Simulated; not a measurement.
Isoelectronic series with 26 electrons, each ion in its NIST ground configuration. Method: scalar-relativistic Kohn-Sham, PBEsol, spin-polarised, spherical densities, point nucleus; open shells are filled with parallel spins first (spin-orbit coupling, left out, can overturn this in heavy ions); computed with a radial shooting solver on a logarithmic mesh with Libxc functionals. Total energies (hartree) and orbital eigenvalues (hartree):

ion    configuration  E (hartree)    3d down      3d up
Fe      [Ar] 3d6 4s2  -1271.39828   -0.19230   -0.32773
Ga5+        [Ar] 3d8  -1934.78956   -3.66893   -3.77169
Kr10+       [Ar] 3d8  -2751.47005  -10.63569  -10.78019
Nb15+       [Ar] 3d8  -3723.22480  -20.51915  -20.70355
Pd20+       [Ar] 3d8  -4853.29621  -33.25131  -33.47482
Sb25+       [Ar] 3d8  -6145.76350  -48.81322  -49.07548
Ba30+       [Ar] 3d8   -7605.5405  -67.20246  -67.50329
Pm35+       [Ar] 3d8   -9238.4678  -88.42472  -88.76407
Dy40+       [Ar] 3d8  -11051.4606  -112.4908  -112.8686
Lu45+       [Ar] 3d8  -13052.7157  -139.4150  -139.8315
Os50+       [Ar] 3d8  -15251.9947  -169.2150  -169.6702
Tl55+       [Ar] 3d8  -17661.0149  -201.9107  -202.4048
Rn60+       [Ar] 3d8  -20293.9995  -237.5247  -238.0578

Timing: 13 timed runs behind this took 0.11 to 0.14 s of wall time each (median 0.12 s), on one thread (processor not recorded).
